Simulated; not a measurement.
`C#[C][Hf]([F])([F])[F]` + `N=C=O` → `O=C=[N][Hf]([F])([F])[F]` + acetylene  (ligand exchange at the Hf–C bond)

Isolated molecules relaxed with PBE0-D4/def2-TZVP; ΔE leaves out vibrations. CCSD(T)/CBS adds triple-zeta CCSD(T) − MP2 to the extrapolated MP2 energy (def2 sets, frozen cores). This one scheme is used for every species. Functionals use def2-TZVPP. def2 core potentials past Kr. For Hf outer-core shells are correlated without core-valence functions, which leaves a few kJ/mol of doubt a bond. Each species was taken in one conformer, which may not be the lowest.

`C#[C][Hf]([F])([F])[F]`:

Cartesian coordinates in Å:
```
C -0.336 0.308 -2.173
C -0.152 0.139 -0.986
Hf 0.176 -0.161 1.140
F 2.036 -0.093 1.495
F -0.513 -1.854 1.639
F -0.714 1.206 2.103
H -0.497 0.456 -3.218
```

`N=C=O`:

```xyz
4

N     0.276    0.709    0.086
C    -0.371   -0.282   -0.156
O    -1.091   -1.147   -0.440
H     1.186    0.720    0.510
```

`O=C=[N][Hf]([F])([F])[F]`:

Cartesian coordinates in Å:
```
O 3.161 -0.816 -0.378
C 2.045 -0.528 -0.244
N 0.887 -0.229 -0.106
Hf -1.059 0.274 0.127
F -1.352 2.031 -0.522
F -1.527 0.203 1.963
F -2.155 -0.935 -0.840
```

`C#C`:

Cartesian coordinates in Å:
```
C 0.433 -0.187 0.368
C -0.433 0.187 -0.368
H 1.204 -0.519 1.024
H -1.204 0.519 -1.024
```

```tsv
level	ΔE (kJ/mol)
CAM-B3LYP-D4	-106.2
BHLYP	-108.0
```

**Question.** What does CCSD(T)/CBS give? (Best estimate.)

**Answer.** Computed: -101.3 kJ/mol. The listed levels differ from it by -4.9, -6.7 kJ/mol.

Largest T1 diagnostic among the species: 0.018.

From BLYP to BHLYP (50 % exact exchange), in def2-TZVPP and without D4, ΔE moves by −11.7 kJ/mol. Leaving LDA and LC-ωPBE aside and taking each functional with its dispersion term where it has one, the values, not all of them listed here, spread over 15.6 kJ/mol, from BHLYP-D4 to revPBE-D4. LDA lies −3.8 kJ/mol from PBE without D4.

CCSD(T)/CBS has its own doubt, a few kJ/mol and more with outer-core shells, so smaller differences from it don't rank the levels.

Wall-clock times of runs on species here (4 to 7 atoms): revPBE-D4/def2-TZVPP single point (4 runs), 0.3 to 4.4 s each; PBE0-D4/def2-TZVPP single point (4 runs), 0.4 to 7 s each; CAM-B3LYP-D4/def2-TZVPP single point (4 runs), 0.4 to 7.5 s each; B3LYP-D4/def2-TZVPP single point (4 runs), 0.45 to 11 s each; PBE0-D4/def2-TZVP relaxation (4 runs), 2.4 to 57 s each; CCSD(T)/def2-TZVPP single point (4 runs), 1.1 s to 12 min each. They ran on 2 to 4 threads of AMD EPYC or Arm Neoverse V1 (where recorded). Some hosts were shared, so the times are rough. The program was a development build.
